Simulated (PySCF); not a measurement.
Q: Give a PBE0-D3(BJ)/def2-SVP geometry of `CSCP(C)[SiH3]`.

A: 
```
atom  x, y, z in Å
C1     2.805    0.143    0.098
S2     1.647    0.807   -1.117
C3     0.363   -0.465   -1.093
P4    -0.449   -0.651    0.586
C5    -2.098   -1.337    0.070
Si6   -1.017    1.525    0.868
H7     3.630    0.865    0.171
H8     3.211   -0.827   -0.229
H9     2.339    0.030    1.087
H10   -0.369   -0.144   -1.852
H11    0.776   -1.436   -1.416
H12   -2.757   -1.386    0.950
H13   -1.955   -2.366   -0.295
H14   -2.597   -0.750   -0.717
H15   -1.409    2.174   -0.424
H16    0.067    2.301    1.534
H17   -2.210    1.523    1.777
```

Orientation and origin are arbitrary. Atoms count from 1 in this order. P4 (three-coordinate phosphorus) is pyramidal (angles 99.9°, 99.6° and 97.2°, sum 296.7°, 0.95 Å off the plane of its three neighbours). Of the pairs four or more bonds apart, P4···H9 is among the closest relative to their van der Waals radii: 2.91 Å, 97 % of the sum of Bondi's values. Si6 (SiH3 silicon) is distorted tetrahedral (angles from 105.9° to 112.0°).

Bonds between heavy atoms (Å): C1–S2 1.805, S2–C3 1.808, C3–P4 1.874, P4–C5 1.860, P4–Si6 2.267.

Computed with PBE0-D3(BJ)/def2-SVP geometry optimisation, gas phase in PySCF.

Point group: C1 (no symmetry element, even within 0.4 Å). No frequency check. The numbers are those of one conformer (C1–S2–C3–P4 61°, S2–C3–P4–C5 155°).

Hardware: an Arm Neoverse V2 with one thread, no GPU, shared host with 96 logical CPUs at a one-minute load of 41. Cost: 97 s wall, 0.61 GiB resident at most. These figures are those of the optimisation.
